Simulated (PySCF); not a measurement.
## A failing input for Tl

```python
from pyscf import gto, scf, mp

mol = gto.M(
    atom='Tl 0 0 0',
    basis='lanl2dz',
    ecp={'Tl': 'lanl2dz'},
    charge=0,
    spin=1,
    symmetry=True,
    verbose=4,
)
mf = scf.UHF(mol)
mf = mf.density_fit(auxbasis='cc-pvdz-jkfit')
mf.kernel()
mp.MP2(mf).kernel()
mf.dip_moment()
print('orbital energies (hartree):', [e[max(0, n-3):n+3].round(4) for e, n in zip(mf.mo_energy, mol.nelec)])
```

```bash
$ python input.py
```

The log, shortened:

```
[earlier lines left out]
  File "pyscf/scf/uhf.py", line 1066, in get_veff
    vj, vk = self.get_jk(mol, dm, hermi)
             ^^^^^^^^^^^^^^^^^^^^^^^^^^^
  File "pyscf/df/df_jk.py", line 175, in get_jk
    vj, vk = self.with_df.get_jk(dm, hermi, with_j, with_dfk,
             ^^^^^^^^^^^^^^^^^^^^^^^^^^^^^^^^^^^^^^^^^^^^^^^^
  File "pyscf/df/df.py", line 263, in get_jk
    return df_jk.get_jk(self, dm, hermi, with_j, with_k, direct_scf_tol)
           ^^^^^^^^^^^^^^^^^^^^^^^^^^^^^^^^^^^^^^^^^^^^^^^^^^^^^^^^^^^^^
  File "pyscf/df/df_jk.py", line 391, in get_jk
    for eri1 in dfobj.loop(blksize):
                ^^^^^^^^^^^^^^^^^^^
  File "pyscf/df/df.py", line 216, in loop
    self.build()
  File "pyscf/df/df.py", line 158, in build
    auxmol = self.auxmol = addons.make_auxmol(self.mol, self.auxbasis)
                           ^^^^^^^^^^^^^^^^^^^^^^^^^^^^^^^^^^^^^^^^^^^
  File "pyscf/df/addons.py", line 276, in make_auxmol
    pmol._basis = pmol.format_basis(_basis)
                  ^^^^^^^^^^^^^^^^^^^^^^^^^
  File "pyscf/gto/mole.py", line 458, in format_basis
    _basis = basis_converter(symb, atom_basis)
             ^^^^^^^^^^^^^^^^^^^^^^^^^^^^^^^^^
  File "pyscf/gto/mole.py", line 493, in converter
    _basis = load(raw_basis, _std_symbol_without_ghost(symb))
             ^^^^^^^^^^^^^^^^^^^^^^^^^^^^^^^^^^^^^^^^^^^^^^^^
  File "pyscf/gto/mole.py", line 486, in load
    _basis = basis.load(basis_name, symb)
             ^^^^^^^^^^^^^^^^^^^^^^^^^^^^
  File "pyscf/gto/basis/__init__.py", line 740, in load
    raise BasisNotFoundError(
pyscf.lib.exceptions.BasisNotFoundError: Basis set not found for Tl in cc-pvdz-jkfit
```

Q: Which setting is at fault, why, and what does a mended input give?

A: The density fitting (cc-pvdz-jkfit): this auxiliary basis does not cover every element. With this edit
```diff
- mf = mf.density_fit(auxbasis='cc-pvdz-jkfit')
```
the run finishes: E(SCF) = -50.130780 Eh, 9 cycles, E(MP2) − E(SCF) = -0.08284 Eh, ⟨S²⟩ = 0.750.

No search for the lowest solution was made.
